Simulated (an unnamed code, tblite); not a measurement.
Removing and adding an electron: BC4 (the lowest doublet isomer of a short search). Charge 0, multiplicity 2. Geometry: r2SCAN-D4/def2-SVP. The unnamed code, gas phase; energy differences of separate SCF runs; the oxidised species is a triplet (the singlet lies 1.79 eV higher at PBE0-D4/def2-TZVP); the reduced species is a singlet (the triplet lies 0.98 eV higher at PBE0-D4/def2-TZVPD).

Cartesian coordinates in Å:
```
B -1.193 1.516 1.820
C 1.171 -1.488 -1.786
C -0.572 0.727 0.873
C 0.590 -0.749 -0.900
C 0.004 -0.005 -0.006
```

The xTB rows come from tblite. The structure comes from a short search, and lower isomers may exist.

(1) Estimate orbital energies and vertical ionisation energies and electron affinities at: GFN1-xTB; GFN2-xTB; PBE-D4/def2-TZVP; PBE-D4/def2-TZVPD; r2SCAN-D4/def2-TZVP; r2SCAN-D4/def2-TZVPD; PBE0-D4/def2-TZVP; PBE0-D4/def2-TZVPD.

## Answers

(1) 
```tsv
level	−HOMO (eV)	vertical IE (eV)	−LUMO (eV)	vertical EA (eV)	HOMO–LUMO gap (eV)	IE − EA (eV)	remarks
GFN1-xTB	–	14.75	–	7.65	–	7.10	–
GFN2-xTB	–	14.70	–	5.72	–	8.97	–
PBE-D4/def2-TZVP	6.99	10.05	5.35	–	1.64	–	–
PBE-D4/def2-TZVPD	7.00	–	5.36	3.15	1.65	–	–
r2SCAN-D4/def2-TZVP	7.42	9.98	4.52	–	2.90	–	spin-contaminated (⟨S²⟩ 0.87) (doublet), spin-contaminated (⟨S²⟩ 2.21) (+1 triplet)
r2SCAN-D4/def2-TZVPD	7.43	–	4.52	3.01	2.90	–	spin-contaminated (⟨S²⟩ 0.87) (doublet)
PBE0-D4/def2-TZVP	8.17	10.09	4.27	–	3.90	–	spin-contaminated (⟨S²⟩ 0.86) (doublet), spin-contaminated (⟨S²⟩ 2.20) (+1 triplet)
PBE0-D4/def2-TZVPD	8.17	–	4.27	3.19	3.90	–	spin-contaminated (⟨S²⟩ 0.86) (doublet)
```

   HOMO and LUMO are the levels of the spin that leaves or enters (xTB has no such levels and no spin-polarisation term). Other spin states of the ions may lie lower, which would lower the ionisation energy or raise the affinity. Raw xTB energy differences between charge states are shifted by several eV; the methods need an empirical correction for them.

Timing (inputs of 5 atoms), wall time on Intel Xeon Platinum 8259CL: PBE0-D4/def2-TZVPD single point in the unnamed code (2 runs), 1.4 to 2.5 s each on 4 threads; PBE0-D4/def2-TZVP single point in the unnamed code (2 runs), 2 to 2.3 s each on 4 threads; PBE-D4/def2-TZVP single point in the unnamed code (2 runs), 1.6 to 7.5 s each on 4 threads. The hosts were shared, so the times are rough. The unnamed code was a development build.
